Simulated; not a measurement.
Bh V, 103 electrons, occupied as [Xe] 4f14 5d10 5f14 6s1.5 6p6 6d3.5 (fractional occupations, a model configuration).

Calculated with a radial shooting solver on a logarithmic mesh with Libxc functionals: scalar-relativistic Kohn-Sham, exchange-only PBE, spin-polarised, spherical densities, finite nucleus; open shells are filled with parallel spins first (spin-orbit coupling, left out, can overturn this in heavy ions); Fermi nuclear charge, rms radius 5.97 fm (estimated from 0.836 A^(1/3) + 0.57 fm).

Energy parts (eV):
part                   energy
total             -1128401.29
kinetic            1439359.12
electron-nucleus  -2954503.87
Hartree             403531.44
exchange            -16787.98

Orbitals (lengths in bohr, moments of r in powers of bohr):
| orbital | occ. | eigenvalue (eV) | <r^4> |
|---|---|---|---|
| 1s up | 1 | -169909.8 | 8.307e-08 |
| 1s down | 1 | -169909.7 | 8.307e-08 |
| 2s up | 1 | -33860.96 | 0.00001044 |
| 2s down | 1 | -33860.81 | 0.00001044 |
| 2p up | 3 | -26254.99 | 0.00001160 |
| 2p down | 3 | -26254.85 | 0.00001160 |
| 3s up | 1 | -8983.109 | 0.0003689 |
| 3s down | 1 | -8983.043 | 0.0003689 |
| 3p up | 3 | -6938.465 | 0.0005119 |
| 3p down | 3 | -6938.399 | 0.0005119 |
| 3d up | 5 | -5571.713 | 0.0004075 |
| 3d down | 5 | -5571.609 | 0.0004075 |
| 4s up | 1 | -2523.382 | 0.006970 |
| 4s down | 1 | -2523.243 | 0.006969 |
| 4p up | 3 | -1860.285 | 0.01076 |
| 4p down | 3 | -1860.148 | 0.01076 |
| 4d up | 5 | -1339.557 | 0.01312 |
| 4d down | 5 | -1339.396 | 0.01311 |
| 4f up | 7 | -837.5387 | 0.01239 |
| 4f down | 7 | -837.3880 | 0.01239 |
| 5s up | 1 | -651.0444 | 0.1055 |
| 5s down | 1 | -650.7311 | 0.1055 |
| 5p up | 3 | -433.6243 | 0.1871 |
| 5p down | 3 | -433.3322 | 0.1868 |
| 5d up | 5 | -248.6942 | 0.3372 |
| 5d down | 5 | -248.3319 | 0.3349 |
| 5f up | 7 | -79.2136 | 1.147 |
| 5f down | 7 | -78.3607 | 1.090 |
| 6s up | 1 | -140.4693 | 2.123 |
| 6s down | 0.5 | -138.7996 | 2.066 |
| 6p up | 3 | -86.1002 | 5.284 |
| 6p down | 3 | -83.4371 | 5.147 |
| 6d up | 3.5 | -43.3262 | 20.85 |
| 6d down | 0 | -40.0733 | 21.82 |

The highest occupied level is 6d up at -43.326 eV. Summed over all electrons, <r^2> = 47.88 bohr^2, which gives a Langevin (diamagnetic) susceptibility term of -37.9 x 10^-6 cm^3/mol. The electron density at the nucleus is 2.566e+07 e/bohr^3 (large components only). Spin moment in Bohr magnetons: 4.

Run time: the calculation behind this took 0.28 s (wall time) on one thread (processor not recorded).
